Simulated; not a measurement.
Correlation energies from several functionals, in hartree. Species: Cm3+ [Rn] 5f7; Xe3+ [Kr] 4d10 5s2 5p3. Calculated with a radial shooting solver on a logarithmic mesh with Libxc functionals: non-relativistic Kohn-Sham, r2SCAN, spin-polarised, spherical densities, point nucleus; meta-GGA in the generalised Kohn-Sham scheme. Every spin shell is full or empty, so the densities are truly spherical. Functionals are evaluated on that one density, not self-consistently.

| functional | Cm3+ | Xe3+ |
|---|---|---|
| PW92 | -10.022 | -5.0067 |
| VWN5 | -10.062 | -5.0289 |
| PZ | -10.026 | -5.0035 |
| Wigner | -4.9807 | -2.6781 |
| Chachiyo | -9.9123 | -4.9418 |
| PBE | -5.9773 | -2.7878 |
| PBEsol | -6.6649 | -3.1533 |
| LYP | -5.1383 | -2.6252 |
| P86 | -6.6972 | -3.1632 |
| AM05 | -9.4836 | -4.6732 |
| OP (B88) | -5.0627 | -2.5470 |
| SCAN | -6.0225 | -2.7809 |
| B95 | -7.4820 | -3.4284 |
| Tao-Mo | -5.8630 | -2.6961 |

Cost: of two timed runs behind this, the shorter took 0.18 s of wall time and the longer 0.27 s, on one thread (processor not recorded).
